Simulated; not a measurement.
All-electron atom: Mt94+ in [Ne] 3s2 3p3. Method: Dirac Kohn-Sham, PBEsol, spin-unpolarised, spherical densities, point nucleus; open shells fill j = l - 1/2 first; computed with a radial shooting solver on a logarithmic mesh with Libxc functionals.

Normalised radial functions P(r) = r R(r) (large component), r in bohr:

r,3d5/2
0.0008769,0.0001
0.001088,0.0002
0.00134,0.0003
0.001663,0.0006
0.002064,0.0011
0.002562,0.0021
0.003154,0.0037
0.003914,0.0067
0.004858,0.0121
0.005981,0.0212
0.007423,0.0377
0.009213,0.0661
0.01134,0.1121
0.01408,0.1905
0.01747,0.3166
0.02169,0.5120
0.0267,0.7877
0.03314,1.1833
0.04113,1.6893
0.05063,2.2438
0.06284,2.7942
0.07799,3.1658
0.09603,3.1975
0.1192,2.8037
0.1479,2.0556
0.1836,1.2076
0.226,0.5585
0.2805,0.1796
0.3482,0.0379

3d5/2 (empty): eigenvalue -14178.6 eV, 0 radial nodes, <r> = 0.104 bohr, 90 % of the charge inside 0.158 bohr.

The run behind this took 0.08 s on one thread (processor not recorded).
